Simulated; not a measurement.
Relaxation of C2H10OSi2 (intended: SMILES COC[SiH2][SiH3]; all coordinates scaled by 1.20). Method: PBE0/def2-TZVP, restricted.

Input:
```yaml
crystal:
  periodic: [false, false, false]
  atoms:
    - { symbol: C, position_ang: [2.9604, -0.4052, -0.5043] }
    - { symbol: O, position_ang: [1.4704, 0.3691, -0.3023] }
    - { symbol: C, position_ang: [0.5919, -0.4218, 0.9078] }
    - { symbol: Si, position_ang: [-1.3902, 0.5943, 1.1422] }
    - { symbol: Si, position_ang: [-2.7526, 0.4322, -1.1599] }
    - { symbol: H, position_ang: [3.6862, -0.3588, 0.6158] }
    - { symbol: H, position_ang: [2.7979, -1.6692, -0.9036] }
    - { symbol: H, position_ang: [3.6438, 0.2313, -1.4529] }
    - { symbol: H, position_ang: [1.2235, -0.354, 2.0823] }
    - { symbol: H, position_ang: [0.3572, -1.6956, 0.5818] }
    - { symbol: H, position_ang: [-1.1372, 2.2898, 1.5596] }
    - { symbol: H, position_ang: [-2.3083, -0.1991, 2.4229] }
    - { symbol: H, position_ang: [-3.0, -1.2653, -1.5726] }
    - { symbol: H, position_ang: [-1.8286, 1.2202, -2.44] }
    - { symbol: H, position_ang: [-4.3144, 1.2322, -0.9768] }
basis:
  gaussian: { orbitals: def2-TZVP }
hamiltonian:
  xc: pbe0
magnetization:
  spin_polarized: false
relax:
  f_tol: 0.004
  max_steps: 150
  escape_saddle: false
```

Output:

```
[...]
these checks for a lower state are left out or cut short: starts, cluster_reference, orbital_swaps, neighbouring_geometries, increment
integrals: 0.17 GiB planned
1487 factors; their error is unknown
mean field: 1.45 GiB planned
mean field -20029.12037405 eV, -736.0565975211 hartree, gradient 1.6e-5 eV, S^2 0.000000; 0 other end points of the search recorded, 0 dependent functions left out
the calculation of the forces begins
reference -20029.12041579 eV, -736.0565990548 hartree; 29, 29 occupied and 198, 198 virtual orbitals, 1487 factors
relax step  11: F+E_penalty+E_count = -20029.12037405 eV  Δ(F+E_penalty+E_count) = -3.756e-4 eV  max|allowed force component| = 4.060e-2 eV/Å  Δτ_max = 0.0680 Å  (30 SCF iters, accepted)
these checks for a lower state are left out or cut short: starts, cluster_reference, orbital_swaps, neighbouring_geometries, increment
integrals: 0.17 GiB planned
1487 factors; their error is unknown
mean field: 1.45 GiB planned
mean field evaluation 96: about -20029.1208 eV, gradient 1.6e-5 eV
mean field -20029.12079401 eV, -736.0566129543 hartree, gradient 1.6e-5 eV, S^2 0.000000; 0 other end points of the search recorded, 0 dependent functions left out
the calculation of the forces begins
reference -20029.12083574 eV, -736.0566144879 hartree; 29, 29 occupied and 198, 198 virtual orbitals, 1487 factors
relax step  12: F+E_penalty+E_count = -20029.12079401 eV  Δ(F+E_penalty+E_count) = -4.200e-4 eV  max|allowed force component| = 3.697e-2 eV/Å  Δτ_max = 0.0238 Å  (31 SCF iters, accepted)
these checks for a lower state are left out or cut short: starts, cluster_reference, orbital_swaps, neighbouring_geometries, increment
integrals: 0.17 GiB planned
1487 factors; their error is unknown
mean field: 1.45 GiB planned
mean field -20029.12105892 eV, -736.0566226896 hartree, gradient 1.6e-5 eV, S^2 0.000000; 0 other end points of the search recorded, 0 dependent functions left out
the calculation of the forces begins
reference -20029.12110066 eV, -736.0566242235 hartree; 29, 29 occupied and 198, 198 virtual orbitals, 1487 factors
relax step  13: F+E_penalty+E_count = -20029.12105892 eV  Δ(F+E_penalty+E_count) = -2.649e-4 eV  max|allowed force component| = 1.681e-2 eV/Å  Δτ_max = 0.0116 Å  (32 SCF iters, accepted)
these checks for a lower state are left out or cut short: starts, cluster_reference, orbital_swaps, neighbouring_geometries, increment
integrals: 0.17 GiB planned
1487 factors; their error is unknown
mean field: 1.45 GiB planned
mean field -20029.12130370 eV, -736.0566316849 hartree, gradient 1.6e-5 eV, S^2 0.000000; 0 other end points of the search recorded, 0 dependent functions left out
the calculation of the forces begins
reference -20029.12134544 eV, -736.0566332189 hartree; 29, 29 occupied and 198, 198 virtual orbitals, 1487 factors
relax step  14: F+E_penalty+E_count = -20029.12130370 eV  Δ(F+E_penalty+E_count) = -2.448e-4 eV  max|allowed force component| = 1.051e-2 eV/Å  Δτ_max = 0.0224 Å  (31 SCF iters, accepted)
these checks for a lower state are left out or cut short: starts, cluster_reference, orbital_swaps, neighbouring_geometries, increment
integrals: 0.17 GiB planned
1487 factors; their error is unknown
mean field: 1.45 GiB planned
mean field -20029.12144482 eV, -736.0566368711 hartree, gradient 1.6e-5 eV, S^2 0.000000; 0 other end points of the search recorded, 0 dependent functions left out
the calculation of the forces begins
reference -20029.12148655 eV, -736.0566384046 hartree; 29, 29 occupied and 198, 198 virtual orbitals, 1487 factors
relax step  15: F+E_penalty+E_count = -20029.12144482 eV  Δ(F+E_penalty+E_count) = -1.411e-4 eV  max|allowed force component| = 1.299e-2 eV/Å  Δτ_max = 0.0389 Å  (30 SCF iters, accepted)
these checks for a lower state are left out or cut short: starts, cluster_reference, orbital_swaps, neighbouring_geometries, increment
integrals: 0.17 GiB planned
1487 factors; their error is unknown
mean field: 1.46 GiB planned
mean field -20029.12149472 eV, -736.0566387048 hartree, gradient 1.6e-5 eV, S^2 0.000000; 0 other end points of the search recorded, 0 dependent functions left out
the calculation of the forces begins
reference -20029.12153645 eV, -736.0566402383 hartree; 29, 29 occupied and 198, 198 virtual orbitals, 1487 factors
relax step  16: F+E_penalty+E_count = -20029.12149472 eV  Δ(F+E_penalty+E_count) = -4.990e-5 eV  max|allowed force component| = 9.940e-3 eV/Å  Δτ_max = 0.0242 Å  (31 SCF iters, accepted)
these checks for a lower state are left out or cut short: starts, cluster_reference, orbital_swaps, neighbouring_geometries, increment
integrals: 0.17 GiB planned
1487 factors; their error is unknown
mean field: 1.45 GiB planned
mean field evaluation 128: about -20029.1215 eV, gradient 1.4e-4 eV
mean field -20029.12152113 eV, -736.0566396755 hartree, gradient 1.6e-5 eV, S^2 0.000000; 0 other end points of the search recorded, 0 dependent functions left out
the calculation of the forces begins
reference -20029.12156286 eV, -736.0566412090 hartree; 29, 29 occupied and 198, 198 virtual orbitals, 1487 factors
relax step  17: F+E_penalty+E_count = -20029.12152113 eV  Δ(F+E_penalty+E_count) = -2.641e-5 eV  max|allowed force component| = 6.702e-3 eV/Å  Δτ_max = 0.0137 Å  (32 SCF iters, accepted)
these checks for a lower state are left out or cut short: starts, cluster_reference, orbital_swaps, neighbouring_geometries, increment
integrals: 0.17 GiB planned
1487 factors; their error is unknown
mean field: 1.45 GiB planned
mean field -20029.12152797 eV, -736.0566399267 hartree, gradient 1.6e-5 eV, S^2 0.000000; 0 other end points of the search recorded, 0 dependent functions left out
the calculation of the forces begins
reference -20029.12156970 eV, -736.0566414604 hartree; 29, 29 occupied and 198, 198 virtual orbitals, 1487 factors
relax step  18: F+E_penalty+E_count = -20029.12152797 eV  Δ(F+E_penalty+E_count) = -6.836e-6 eV  max|allowed force component| = 5.939e-3 eV/Å  Δτ_max = 0.0061 Å  (32 SCF iters, accepted)
these checks for a lower state are left out or cut short: starts, cluster_reference, orbital_swaps, neighbouring_geometries, increment
integrals: 0.17 GiB planned
1487 factors; their error is unknown
mean field: 1.45 GiB planned
mean field -20029.12153195 eV, -736.0566400730 hartree, gradient 1.6e-5 eV, S^2 0.000000; 0 other end points of the search recorded, 0 dependent functions left out
the calculation of the forces begins
reference -20029.12157368 eV, -736.0566416067 hartree; 29, 29 occupied and 198, 198 virtual orbitals, 1487 factors
relax step  19: F+E_penalty+E_count = -20029.12153195 eV  Δ(F+E_penalty+E_count) = -3.981e-6 eV  max|allowed force component| = 3.308e-3 eV/Å  Δτ_max = 0.0041 Å  (33 SCF iters, accepted)
integrals: 0.17 GiB planned
1487 factors; their error is unknown
mean field: 1.45 GiB planned
mean field evaluation 160: about -20029.0609 eV, gradient 4.8e-2 eV
mean field -20029.12153195 eV, -736.0566400730 hartree, gradient 1.6e-5 eV, S^2 0.000000; 1 other end points of the search recorded, 0 dependent functions left out
the calculation of the forces begins
reference -20029.12157368 eV, -736.0566416067 hartree; 29, 29 occupied and 198, 198 virtual orbitals, 1487 factors
Total energy: -20029.12157368 eV, -736.0566416067 hartree
Atom 0 at     2.475003    -0.387948    -0.456595 Å, force     0.000096     0.000526    -0.000027 eV/Å
Atom 1 at     1.206914     0.182867    -0.272994 Å, force    -0.001811     0.000411     0.001759 eV/Å
Atom 2 at     0.524977    -0.354565     0.835308 Å, force     0.002086     0.001553    -0.000681 eV/Å
Atom 3 at    -1.157773     0.504095     0.990012 Å, force     0.000746     0.003051    -0.002225 eV/Å
Atom 4 at    -2.320427     0.418472    -1.040353 Å, force    -0.001007    -0.003308    -0.000077 eV/Å
Atom 5 at     3.121070    -0.215041     0.415004 Å, force     0.000571     0.000179     0.001623 eV/Å
Atom 6 at     2.404832    -1.471009    -0.627330 Å, force     0.000297    -0.002359    -0.000435 eV/Å
Atom 7 at     2.924785     0.082080    -1.331656 Å, force     0.000184     0.000952    -0.001914 eV/Å
Atom 8 at     1.105102    -0.214957     1.761709 Å, force    -0.000960    -0.001059    -0.000594 eV/Å
Atom 9 at     0.375819    -1.440261     0.718503 Å, force    -0.000120    -0.000396     0.000768 eV/Å
Atom 10 at    -0.972168     1.918597     1.415966 Å, force     0.000981     0.000690     0.001176 eV/Å
Atom 11 at    -1.928746    -0.201212     2.053759 Å, force    -0.001248    -0.000538    -0.000674 eV/Å
Atom 12 at    -2.380051    -0.985192    -1.533533 Å, force    -0.000086    -0.002918    -0.001373 eV/Å
Atom 13 at    -1.663963     1.260031    -2.074344 Å, force     0.002937     0.001811     0.000558 eV/Å
Atom 14 at    -3.715373     0.904143    -0.853454 Å, force    -0.002666     0.001404     0.002115 eV/Å
Dipole moment:     0.258102    -0.205580     0.122481 e Å
```

Vibrations at the relaxed geometry, end of the output:

```
Atom 8 at     1.105102    -0.214957     1.761708 Å, force    -0.000937    -0.001062    -0.000611 eV/Å
Atom 9 at     0.375819    -1.440261     0.718503 Å, force    -0.000100    -0.000406     0.000786 eV/Å
Atom 10 at    -0.972168     1.918597     1.415966 Å, force     0.000980     0.000691     0.001171 eV/Å
Atom 11 at    -1.928746    -0.201212     2.053759 Å, force    -0.001242    -0.000533    -0.000668 eV/Å
Atom 12 at    -2.380051    -0.985192    -1.533533 Å, force    -0.000081    -0.002920    -0.001376 eV/Å
Atom 13 at    -1.663963     1.260031    -2.074344 Å, force     0.002981     0.001808     0.000594 eV/Å
Atom 14 at    -3.715373     0.904143    -0.853454 Å, force    -0.002669     0.001403     0.002120 eV/Å
Dipole moment:     0.258101    -0.205578     0.122481 e Å
Vibrations: 48.21 80.84 93.97 132.32 214.75 231.09 357.22 369.85 428.94 496.22 552.36 664.28 693.18 793.13 847.98 896.77 926.55 938.71 942.47 990.67 1174.57 1176.34 1209.21 1234.39 1311.66 1458.69 1477.89 1478.46 1502.01 2201.07 2212.52 2213.23 2220.47 2234.11 2967.29 2992.40 3002.82 3044.95 3136.14 cm⁻¹, zero-point energy 3.034374 eV
```

Outcome: the intended bonds are there; minimum. Bonds are judged by distance (1.2 times the sum of covalent radii, 1.32 for bridging hydrogen, 1.5 where pieces are held stiffly; atoms across a flat four-ring of two O, N, S or halogen bridges, and doubly bridged s-block atoms, are not joined).
